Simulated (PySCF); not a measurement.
CH2O, charge +1, doublet, at the geometry optimised at the base level (a state made from the parent by changing its charge; the spin is typed, not shown lowest).

The PySCF input:
```python
from pyscf import gto, scf
from pyscf.hessian import thermo

mol = gto.Mole()
mol.atom = '''
    O    -0.03307425    0.01571555    0.66501250
    C     0.02664184   -0.01265913   -0.53567831
    H     0.02697616    0.94458774   -1.07718863
    H     0.07776679   -0.99435738   -1.02884148
'''
mol.basis = 'def2-svp'
mol.charge = 1
mol.spin = 1
mol.verbose = 3
mol.nucprop = {3: {'mass': 2.0141018}}
mol.build()

mf = scf.UHF(mol)
mf.kernel()
hess = mf.Hessian().kernel()
freq = thermo.harmonic_analysis(mf.mol, hess)
print('frequencies / cm-1', freq['freq_wavenumber'].round(1))
th = thermo.thermo(mf, freq['freq_au'], 298.15, 101325)
print('ZPE / Eh', th['ZPE'][0])
```

Q: What does this run give for the <S^2>, zero-point energy, number of basis functions, total energy?

A: 
```json
{
 "<S^2>": "0.785",
 "zero_point_energy": "15.2 kcal/mol",
 "number_of_basis_functions": "38",
 "total_energy": "-113.4317 Eh"
}
```

These values belong to the state on which the SCF converged, which isn't shown to be the lowest.
